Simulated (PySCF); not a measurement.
These compounds are isomers of formula C4H10OP2.

A. `O=[PH]1CCPCC1`
B. `InChI=1S/C4H10OP2/c6-7-3-1-5-2-4-7/h1-4,6H2`
C. `O=[P@@H](P)C1CCC1`

Spectrum 1. 1H NMR (300 MHz, computed): δ 8.32 (m, 1H), 2.65 (m, 1H), 2.60 (m, 1H), 2.56 (m, 1H), 2.39 (m, 2H), 2.22 (m, 1H), 2.09 (m, 1H), 2.07 (m, 1H), 1.14 (m, 1H). 13C{1H} NMR (computed): δ 36.6 (CH), 20.7 (CH2), 20.3 (CH2), 18.4 (CH2).

Spectrum 2. 1H NMR (300 MHz, computed): δ 4.00 (m, 4H), 2.39 (m, 2H), 1.52 (m, 4H). 13C{1H} NMR (computed): δ 70.6 (CH2), 30.9 (CH2).

Spectrum 3. 1H NMR (300 MHz, computed): δ 7.22 (m, 1H), 3.71 (m, 1H), 2.98 (m, 2H), 2.29 (m, 2H), 1.70 (m, 2H), 1.27 (m, 2H). 13C{1H} NMR (computed): δ 31.2 (CH2), 16.1 (CH2).

PySCF 2.14.0 with density-fitted response routines calculation with σ from GIAO-PBE0/pcSseg-1 and GFN2-xTB geometry; equivalent nuclei averaged, non-relativistic, isolated molecule, one computed conformer.

Shifts are taken against calculated references (same method and geometry level): 1H, 13C against TMS. Splittings of carbon signals by F and P are missing where no couplings were computed. Where no couplings were computed, multiplicities follow the n + 1 count of equivalent neighbours, and m marks all less simple cases (inequivalent or close neighbours, rings, F or P nearby). Shifts are as computed. Against solution values, carbons near 30 ppm lie about +3 ppm off and those near 130 ppm about +5 ppm. Of 1211 compounds with measured shifts, 218 miss one by over three times the rms of a fit or turn the order of signals round; such compounds aren't used in these exercises.

**Question.** Which spectrum belongs to which compound?

**Answer.** 1–C, 2–B, 3–A.

- Spectrum 1 (C): 4 13C signals; δC 20.7 is an sp3 CH2 in a ring; δC 20.3 is an sp3 CH2 in a ring.
- Spectrum 2 (B): 2 13C signals; δC 70.6 is an sp3 CH2 bonded to O; δH 4.00 is the hydrogen on an sp3 CH2 bonded to O.
- Spectrum 3 (A): 2 13C signals; δC 31.2 is an sp3 CH2 bonded to P; δC 16.1 is an sp3 CH2 bonded to P.

Run times: 3 timed runs behind this (PBE0/pcSseg-1 NMR shielding; inputs of 17 atoms) took 22 to 34 s of wall time each, on one thread of Arm Neoverse V1 or Arm Neoverse V2 (where recorded). Some hosts were shared with other jobs.
